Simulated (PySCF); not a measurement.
## Computed vibrations of [Er(OCH3)2]+

[Er(OCH3)2]+ (singlet in the valence; each metal's 4f electrons, 11 of them, lie in its core potential, out of spins and levels). PySCF 2.14.0, RKS PBE0, Er lcecp-1-SVP with ECP57, O def2-SVP, C def2-SVP, H def2-SVP; non-relativistic Hamiltonian with scalar-relativistic core potentials where named; density fitting; no spin-orbit coupling. Central differences of gradients.

```xyz
11

Er    0.0000    0.0000   -0.4319
O     1.6077   -0.0078    0.6435
C     2.5917   -0.0092    1.6456
H     3.5741    0.2301    1.2100
H     2.3562    0.7381    2.4194
H     2.6507   -1.0002    2.1220
O    -1.6077    0.0078    0.6435
C    -2.5917    0.0092    1.6456
H    -3.5741   -0.2301    1.2100
H    -2.3562   -0.7381    2.4194
H    -2.6507    1.0002    2.1220
```

Run from Python with OMP_NUM_THREADS=2. Where DIIS fails, smearing, a level shift and second-order steps follow.
It took 2.7 min on 2 threads of Arm Neoverse V1, with other jobs on the host.

(1) What are the harmonic wavenumbers and infrared intensities?

(2) Is this a minimum?

An lcecp potential fixes the number of 4f electrons, so in runs with it no electron can move into or out of that shell.

## Answers

(1) Modes are labelled in C2; negative numbers are unstable modes, those under 60 cm⁻¹ near the noise; a finer grid moves soft modes by up to 10 cm⁻¹.
```json
{"cm⁻¹": "-38", "km/mol": "–", "symmetry": "b"}
{"cm⁻¹": "-37", "km/mol": "–", "symmetry": "a"}
{"cm⁻¹": "58", "km/mol": "0.0", "symmetry": "a"}
{"cm⁻¹": "173", "km/mol": "23.4", "symmetry": "b"}
{"cm⁻¹": "189", "km/mol": "0.0", "symmetry": "a"}
{"cm⁻¹": "226", "km/mol": "74.9", "symmetry": "b"}
{"cm⁻¹": "260", "km/mol": "32.8", "symmetry": "a"}
{"cm⁻¹": "503", "km/mol": "96.8", "symmetry": "b"}
{"cm⁻¹": "505", "km/mol": "5.5", "symmetry": "a"}
{"cm⁻¹": "1169", "km/mol": "17.5", "symmetry": "b"}
{"cm⁻¹": "1170", "km/mol": "5.5", "symmetry": "b"}
{"cm⁻¹": "1170", "km/mol": "9.7", "symmetry": "a"}
{"cm⁻¹": "1171", "km/mol": "1.3", "symmetry": "a"}
{"cm⁻¹": "1184", "km/mol": "521.2", "symmetry": "b"}
{"cm⁻¹": "1220", "km/mol": "208.4", "symmetry": "a"}
{"cm⁻¹": "1464", "km/mol": "13.1", "symmetry": "b"}
{"cm⁻¹": "1466", "km/mol": "0.4", "symmetry": "a"}
{"cm⁻¹": "1467", "km/mol": "4.4", "symmetry": "b"}
{"cm⁻¹": "1468", "km/mol": "9.4", "symmetry": "a"}
{"cm⁻¹": "1469", "km/mol": "22.7", "symmetry": "b"}
{"cm⁻¹": "1470", "km/mol": "1.9", "symmetry": "a"}
{"cm⁻¹": "3049", "km/mol": "45.1", "symmetry": "b"}
{"cm⁻¹": "3050", "km/mol": "24.9", "symmetry": "a"}
{"cm⁻¹": "3154", "km/mol": "17.6", "symmetry": "b"}
{"cm⁻¹": "3154", "km/mol": "0.3", "symmetry": "a"}
{"cm⁻¹": "3156", "km/mol": "8.1", "symmetry": "b"}
{"cm⁻¹": "3156", "km/mol": "8.7", "symmetry": "a"}
```

(2) Probably not: 2 unstable, though so soft as to be near the noise; the lowest moves the atoms so:
```
Er   0.00  0.01  0.00
O    0.00 -0.01  0.00
C    0.00 -0.02  0.00
H    0.07 -0.42 -0.07
H    0.22  0.26 -0.20
H   -0.28  0.09  0.27
O    0.00 -0.01  0.00
C    0.00 -0.02  0.00
H    0.07 -0.42  0.07
H    0.22  0.26  0.20
H   -0.28  0.09 -0.27
```
